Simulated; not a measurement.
All-electron atom: the tantalum ion Ta+ in [Xe] 4f14 5d3 6s1 (the NIST ground configuration).

Method: scalar-relativistic Kohn-Sham, r2SCAN, spin-polarised, spherical densities, finite nucleus; open shells are filled with parallel spins first (spin-orbit coupling, left out, can overturn this in heavy ions); meta-GGA in the generalised Kohn-Sham scheme; Fermi nuclear charge, rms radius 5.3507 fm; computed with a radial shooting solver on a logarithmic mesh with Libxc functionals.

Energy parts (eV):
part                       energy
total                  -424599.59
kinetic                 466393.33
electron-nucleus      -1048052.56
Hartree                 165646.21
exchange-correlation     -8586.57

Orbitals (lengths in bohr, moments of r in powers of bohr; <r^-3> diverges for s and p1/2):
| orbital | occ. | eigenvalue (eV) | <r^-3> | <r^2> |
|---|---|---|---|---|
| 1s up | 1 | -67444.41 | - | 0.0004789 |
| 1s down | 1 | -67444.41 | - | 0.0004789 |
| 2s up | 1 | -11619.03 | - | 0.007374 |
| 2s down | 1 | -11618.85 | - | 0.007374 |
| 2p up | 3 | -10181.00 | 18750 | 0.006085 |
| 2p down | 3 | -10180.86 | 18750 | 0.006085 |
| 3s up | 1 | -2676.710 | - | 0.04785 |
| 3s down | 1 | -2676.717 | - | 0.04785 |
| 3p up | 3 | -2246.937 | 4171 | 0.04859 |
| 3p down | 3 | -2246.931 | 4171 | 0.04859 |
| 3d up | 5 | -1744.522 | 537.1 | 0.04040 |
| 3d down | 5 | -1744.441 | 537.1 | 0.04040 |
| 4s up | 1 | -556.7890 | - | 0.2376 |
| 4s down | 1 | -556.6768 | - | 0.2377 |
| 4p up | 3 | -415.1815 | 956.7 | 0.2703 |
| 4p down | 3 | -415.0848 | 956.3 | 0.2703 |
| 4d up | 5 | -232.9715 | 105.3 | 0.3174 |
| 4d down | 5 | -232.8463 | 105.3 | 0.3172 |
| 4f up | 7 | -32.0531 | 17.18 | 0.5264 |
| 4f down | 7 | -31.7059 | 17.34 | 0.5115 |
| 5s up | 1 | -82.3253 | - | 1.383 |
| 5s down | 1 | -81.0409 | - | 1.358 |
| 5p up | 3 | -48.4468 | 128.7 | 1.931 |
| 5p down | 3 | -46.5002 | 134.3 | 1.859 |
| 5d up | 3 | -11.5099 | 5.956 | 5.154 |
| 5d down | 0 | -7.9464 | 6.588 | 5.199 |
| 6s up | 1 | -12.6854 | - | 10.06 |
| 6p up | 0 | -6.8944 | 13.45 | 16.59 |

The highest occupied level is 5d up at -11.510 eV. For comparison, the ionisation energy in NIST's Atomic Spectra Database is 16.2 eV (semi-empirical). In exact Kohn-Sham theory the highest level is minus the ionisation energy, but local and semilocal functionals leave it too shallow, through self-interaction and a potential that decays too fast; potentials with the right tail come closer. The density falls to 0.001 e/bohr^3 at r = 4.33 bohr. Summed over all electrons, <r^2> = 53.01 bohr^2, which gives a Langevin (diamagnetic) susceptibility term of -42 x 10^-6 cm^3/mol. The electron density at the nucleus is 1.394e+06 e/bohr^3 (large components only).

Run time: the run behind this took 0.37 s of wall time on one thread (processor not recorded).
